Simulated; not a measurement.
Reactions of F₂H₂Si (`F[SiH2]F`).

Gas-phase electronic energies from the program, PBE0-D4/def2-TZVP geometries. CBS: MP2 limit from def2 TZ/QZ plus the TZ coupled-cluster correction, frozen cores. Small cases extrapolate CCSD(T) itself. Open shells (•) are unrestricted, without spin–orbit coupling. Spin–orbit coupling would lower the free atoms: a little for Cl. def2 core potentials past Kr. For Br, Ge, Sn, Te outer-core shells are correlated without core-valence functions, so the limit isn't a true one: a few kJ/mol of doubt a bond, and 10 to 20 or more in all where bonds break to atoms. Scalar relativity is left out up to krypton. One conformer a species, not always the lowest.

```csv
reaction,MP2/CBS(def2) (kJ/mol),CCSD(T)/CBS(def2) (kJ/mol)
`F[SiH2]F` + `F[CH2][SnH3]` → `F[SiH2][CH](F)[SnH3]` + H–F,157,156
`F[SiH2]F` + `C[SiH](O)O` → `O[SiH](O)C[SiH2]F` + H–F,128,128
`F[SiH2]F` + `CO[SiH2]SC` → `CO[SiH2]S[SiH](F)F` + CH₄,-131,-127
`F[SiH2]F` + `SS` → `F[SiH2]SS` + H–F,80,85
`F[SiH2]F` + `C[B](F)[GeH3]` → `F[SiH](F)[GeH3]` + `CBF`,-16,-17
`F[SiH2]F` + H₂Te → `F[SiH2][TeH]` + H–F,82,88
`F[SiH2]F` + `F[SiH](F)S` → `F[SiH2]S[SiH](F)F` + H–F,76,80
`F[SiH2]F` + `CN[SiH2]F` → `CN([SiH2]F)[SiH2]F` + H–F,73,76
`F[SiH2]F` + Cl• → `F[SiH]F`• + HCl,-35,-23
`F[SiH2]F` + `N[SiH]([SiH3])Br` → `F[SiH2][SiH3]` + `N[SiH](F)Br`,14,12
```

Largest T1 diagnostic: 0.014, for `F[SiH]F`•.

Extrapolated directly: `F[SiH2]F` + Cl• → `F[SiH]F`• + HCl.

Wall times of runs on species here: PBE0-D4/def2-TZVP vibrational analysis (21 runs), 1.2 s to 3.2 min each. They ran on 2 to 4 threads of various AMD EPYC, Arm Neoverse and Intel Xeon processors (where recorded), plus one NVIDIA H100 GPU for one of the runs. Some shared hosts and GPUs; development build.
